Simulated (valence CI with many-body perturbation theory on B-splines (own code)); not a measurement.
E1 line list for Hs⁵⁺

Computed by valence CI with perturbative core correlation (CI+MBPT): three valence electrons over a frozen Dirac-Fock core [Rn] 5f14, a basis of 9 s, 9 p, 10 d, 8 f, 5 g, 3 h, 1 i functions for each j, with the one-electron correlation potential Σ1, the two-electron term Σ2, the three-electron term Σ3, Breit, model QED; selected CI, second order for the rest, scaled by the run's own slope (own B-spline code, finite nucleus).

No measured levels were compared; by estimate terms of the open shell hold to 2 to 4 % of their energy, and close levels can change places; different configurations can be misplaced against each other by 1,000 to 8,000 cm⁻¹. Core correlation moves these levels by up to 19000 cm⁻¹, and in measured spectra 5 to 20 % of such shifts remained as error; rates that hang on mixing are uncertain with them.

Lines 151 to 200 of 239 in falling wavelength, among levels below 24.538 eV, chosen from the strongest by gf and those to the six lowest levels. Wavelengths and rates use the calculated energies, so an error of 2000 cm⁻¹ moves a line at 69.53 nm by 1.4 % and its rate by three times that or more. Electric multipoles are in the length gauge, E1 and E2 with the static RPA response of the core. Weak lines are less certain than strong ones. Lines between different terms over intervals too small for the method are left out, as are lines whose strength nearly cancels. Where a level lies close to another of its J and parity, the split of strength between their lines is uncertain. The highest levels of a list are the least certain.

Levels are named by their leading jj configuration (3d3/2^4 stands for four electrons in 3d with j = 3/2), which in mixed levels can hold well under half, so a name can repeat and another be missing. Letters in brackets count levels of one name in rising energy.

```
λ vac (nm)                          Upper                      Lower   A (s⁻¹)  S (a.u.) with core polarisation  S without
     69.53      (6d3/2 6d5/2 7p3/2) J=9/2     (6d3/2 6d5/2^2) J=11/2  7.11e+08                         1.18e+00   1.47e+00
     69.03          (6d5/2^2 7p1/2) J=1/2  (6d3/2 6d5/2^2) J=3/2 [a]  1.96e+09                         6.35e-01   8.55e-01
     69.02      (6d3/2^2 7p3/2) J=3/2 [b]  (6d3/2 6d5/2^2) J=3/2 [a]  6.43e+08                         4.17e-01   5.32e-01
     68.52      (6d3/2^2 7p3/2) J=3/2 [b]         (6d3/2^2 7s) J=5/2  1.20e+09                         7.61e-01   9.69e-01
     68.48  (6d3/2 6d5/2 7p1/2) J=3/2 [a]            (6d3/2^3) J=3/2  3.20e+07                         2.03e-02   2.71e-02
     68.21     (6d3/2 7s 7p1/2) J=3/2 [a]      (6d3/2^2 6d5/2) J=3/2  1.48e+08                         9.28e-02   1.09e-01
     68.18          (6d5/2^2 7p1/2) J=7/2      (6d3/2^2 6d5/2) J=7/2  7.21e+06                         9.02e-03   1.23e-02
     68.15          (6d5/2^2 7p1/2) J=9/2      (6d3/2^2 6d5/2) J=9/2  1.08e+08                         1.68e-01   2.39e-01
     67.89          (6d5/2^2 7p1/2) J=5/2      (6d3/2^2 6d5/2) J=7/2  1.58e+09                         1.46e+00   1.85e+00
     67.58      (6d3/2^2 7p3/2) J=3/2 [b]      (6d3/2 6d5/2^2) J=1/2  7.21e+08                         4.39e-01   5.49e-01
     67.46  (6d3/2 6d5/2 7p3/2) J=7/2 [b]  (6d3/2 6d5/2^2) J=5/2 [a]  3.24e+08                         3.93e-01   5.11e-01
     67.42      (6d3/2 6d5/2 7p3/2) J=5/2  (6d3/2 6d5/2^2) J=3/2 [a]  3.33e+08                         3.03e-01   3.51e-01
     67.33          (6d5/2^2 7p1/2) J=9/2      (6d3/2^2 6d5/2) J=7/2  1.07e+08                         1.61e-01   2.31e-01
     67.33      (6d3/2 6d5/2 7p1/2) J=1/2            (6d3/2^3) J=3/2  1.12e+08                         3.38e-02   4.64e-02
     67.32          (6d3/2^2 7p3/2) J=1/2      (6d3/2^2 6d5/2) J=1/2  1.81e+09                         5.45e-01   6.64e-01
     67.00          (6d5/2^2 7p1/2) J=5/2      (6d3/2^2 6d5/2) J=3/2  1.12e+06                         1.00e-03   2.35e-04
     66.99      (6d3/2 6d5/2 7p3/2) J=3/2  (6d3/2 6d5/2^2) J=3/2 [a]  1.36e+09                         8.09e-01   9.73e-01
     66.92          (6d5/2^2 7p1/2) J=3/2      (6d3/2^2 6d5/2) J=1/2  8.53e+05                         5.05e-04   2.53e-04
     66.76  (6d3/2 6d5/2 7p1/2) J=5/2 [b]            (6d3/2^3) J=3/2  1.59e+08                         1.40e-01   2.02e-01
     66.68      (6d3/2^2 7p3/2) J=3/2 [a]      (6d3/2^2 6d5/2) J=1/2  5.78e+08                         3.38e-01   4.21e-01
     66.30          (6d3/2^2 7p3/2) J=7/2      (6d3/2^2 6d5/2) J=9/2  4.42e+09                         5.09e+00   6.22e+00
     66.10     (6d3/2 7s 7p1/2) J=3/2 [a]  (6d3/2^2 6d5/2) J=5/2 [a]  4.85e+08                         2.76e-01   3.47e-01
     66.02          (6d3/2^2 7p3/2) J=1/2      (6d3/2^2 6d5/2) J=3/2  8.09e+08                         2.30e-01   2.73e-01
     65.98      (6d3/2 6d5/2 7p3/2) J=9/2      (6d3/2 6d5/2^2) J=9/2  1.19e+09                         1.69e+00   2.07e+00
     65.87  (6d3/2 6d5/2 7p3/2) J=7/2 [a]      (6d3/2 6d5/2^2) J=9/2  1.18e+09                         1.33e+00   1.63e+00
     65.69          (6d3/2^2 7p3/2) J=5/2      (6d3/2^2 6d5/2) J=7/2  1.93e+09                         1.62e+00   1.96e+00
     65.64          (6d5/2^2 7p1/2) J=3/2      (6d3/2^2 6d5/2) J=3/2  1.23e+08                         6.88e-02   8.15e-02
     65.63      (6d3/2 6d5/2 7p3/2) J=3/2      (6d3/2 6d5/2^2) J=1/2  7.29e+08                         4.07e-01   4.85e-01
     65.53          (6d3/2^2 7p3/2) J=7/2      (6d3/2^2 6d5/2) J=7/2  8.31e+08                         9.23e-01   1.10e+00
     65.40      (6d3/2^2 7p3/2) J=3/2 [a]      (6d3/2^2 6d5/2) J=3/2  1.83e+09                         1.01e+00   1.22e+00
     65.34      (6d3/2 6d5/2 7p3/2) J=5/2         (6d3/2^2 7s) J=3/2  3.34e+08                         2.76e-01   3.27e-01
     65.22          (6d5/2^2 7p1/2) J=7/2  (6d3/2^2 6d5/2) J=5/2 [a]  4.36e+07                         4.78e-02   6.54e-02
     65.07  (6d3/2 6d5/2 7p1/2) J=3/2 [b]            (6d3/2^3) J=3/2  1.46e+08                         7.93e-02   1.12e-01
     65.00      (6d3/2^2 7p3/2) J=3/2 [b]  (6d3/2^2 6d5/2) J=5/2 [b]  2.48e+09                         1.35e+00   1.59e+00
     64.96          (6d5/2^2 7p1/2) J=5/2  (6d3/2^2 6d5/2) J=5/2 [a]  5.80e+07                         4.71e-02   4.79e-02
     64.94      (6d3/2 6d5/2 7p3/2) J=3/2         (6d3/2^2 7s) J=3/2  8.12e+08                         4.39e-01   5.13e-01
     64.90         (6d5/2 7s 7p1/2) J=5/2  (6d3/2 6d5/2^2) J=7/2 [a]  1.25e+09                         1.01e+00   1.24e+00
     64.86          (6d3/2^2 7p3/2) J=5/2      (6d3/2^2 6d5/2) J=3/2  1.60e+08                         1.29e-01   1.59e-01
     64.67  (6d3/2 6d5/2 7p3/2) J=7/2 [a]  (6d3/2 6d5/2^2) J=7/2 [a]  1.60e+09                         1.71e+00   2.03e+00
     64.13      (6d3/2 6d5/2 7p3/2) J=5/2  (6d3/2 6d5/2^2) J=7/2 [a]  3.12e+09                         2.44e+00   2.96e+00
     63.93         (6d3/2 7s 7p1/2) J=1/2      (6d3/2^2 6d5/2) J=1/2  4.38e+08                         1.13e-01   1.24e-01
     63.90         (6d3/2 7s 7p1/2) J=5/2      (6d3/2^2 6d5/2) J=7/2  2.66e+08                         2.06e-01   2.32e-01
     63.74     (6d3/2 7s 7p1/2) J=3/2 [b]      (6d3/2^2 6d5/2) J=1/2  2.66e+06                         1.36e-03   1.78e-03
     63.68          (6d5/2^2 7p1/2) J=3/2  (6d3/2^2 6d5/2) J=5/2 [a]  1.01e+08                         5.13e-02   5.98e-02
     63.63  (6d3/2 6d5/2 7p3/2) J=7/2 [b]      (6d3/2 6d5/2^2) J=9/2  4.54e+09                         4.62e+00   5.58e+00
     63.46      (6d3/2^2 7p3/2) J=3/2 [a]  (6d3/2^2 6d5/2) J=5/2 [a]  2.39e+09                         1.20e+00   1.45e+00
     63.11         (6d3/2 7s 7p1/2) J=5/2      (6d3/2^2 6d5/2) J=3/2  2.78e+06                         2.07e-03   1.19e-03
     62.94          (6d3/2^2 7p3/2) J=5/2  (6d3/2^2 6d5/2) J=5/2 [a]  7.65e+08                         5.65e-01   6.87e-01
     62.79          (6d3/2^2 7p3/2) J=7/2  (6d3/2^2 6d5/2) J=5/2 [a]  4.54e+07                         4.44e-02   5.28e-02
     62.76         (6d3/2 7s 7p1/2) J=1/2      (6d3/2^2 6d5/2) J=3/2  2.25e+08                         5.49e-02   5.81e-02
```

The calculation behind this needed 4.3 min of wall time on one thread of Intel Xeon at 2.3 GHz. The host was shared with other jobs.
